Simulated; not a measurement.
Values are calculated unless marked as measured or tabulated.
Effect of the nuclear size on neutral copernicium, [Rn] 5f14 6d10 7s2. Code: a radial shooting solver on a logarithmic mesh with Libxc functionals. Model: Dirac Kohn-Sham, exchange-only LDA, spin-unpolarised, spherical densities, finite nucleus; Fermi nuclear charge, rms radius 6.07 fm. The rms radius is varied about that value; shifts are against it.

rms radius (fm)  total energy shift (eV)  density at nucleus (e/bohr^3)  1s1/2 shift (meV)  2s1/2 shift (meV)  6s1/2 shift (meV)  6p1/2 shift (meV)  7s1/2 shift (meV)  6d5/2 shift (meV)  7p1/2 (empty) shift (meV)
5.2519                              -684                      3.983e+07            -243000             -51900               -259              -33.8              -25.2               10.2                       1.15
5.5919                              -401                      3.758e+07            -143000             -30400               -152              -19.9              -14.7               6.00                      0.671
6.0716                                 0                      3.482e+07              0.000              0.000              0.000              0.000              0.000              0.000                      0.000
6.5209                               378                      3.258e+07             135000              28700                143               18.8               13.9              -5.66                     -0.629
7.5288                              1230                       2.85e+07             439000              93300                465               61.7               45.1              -18.5                      -2.04

Slopes of the eigenvalues against <r^2> in GHz/fm^2, as finite differences over the two radii next to the reference (eigenvalue slopes, not the field-shift constants of lines): 1s1/2 5960000, 2s1/2 1270000, 6s1/2 6330, 6p1/2 832, 7s1/2 615, 6d5/2 -251, 7p1/2 (empty) -27.9.

Timing: 5 timed runs behind this took 0.29 to 0.3 s of wall time each (median 0.3 s), on one thread (processor not recorded).
